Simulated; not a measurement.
All-electron atom: Cm26+ in [Xe] 4f14 5d2 (the NIST ground configuration). Method: scalar-relativistic Kohn-Sham, PBE, spin-polarised, spherical densities, finite nucleus; open shells are filled with parallel spins first (spin-orbit coupling, left out, can overturn this in heavy ions); Fermi nuclear charge, rms radius 5.8153 fm; computed with a radial shooting solver on a logarithmic mesh with Libxc functionals.

Normalised radial functions P(r) = r R(r), r in bohr:

r	5d down
0.001967	0.0002
0.002562	0.0005
0.003336	0.0010
0.004343	0.0019
0.005656	0.0038
0.007364	0.0074
0.009589	0.0144
0.01249	0.0277
0.01626	0.0520
0.02134	0.0961
0.02779	0.1667
0.03618	0.2724
0.04712	0.4102
0.06135	0.5502
0.07989	0.6205
0.104	0.5136
0.1355	0.1505
0.1764	-0.3967
0.2315	-0.8307
0.3015	-0.7194
0.3925	0.0270
0.5111	0.9774
0.6656	1.4414
0.8667	1.1451
1.128	0.5297
1.469	0.1316
1.913	0.0151

5d down (empty): eigenvalue -697.72 eV, 2 radial nodes at r = 0.146, 0.390 bohr, <r> = 0.699 bohr, 90 % of the charge inside 0.990 bohr.

Run time: the calculation behind this took 0.25 s of wall time on one thread (processor not recorded).
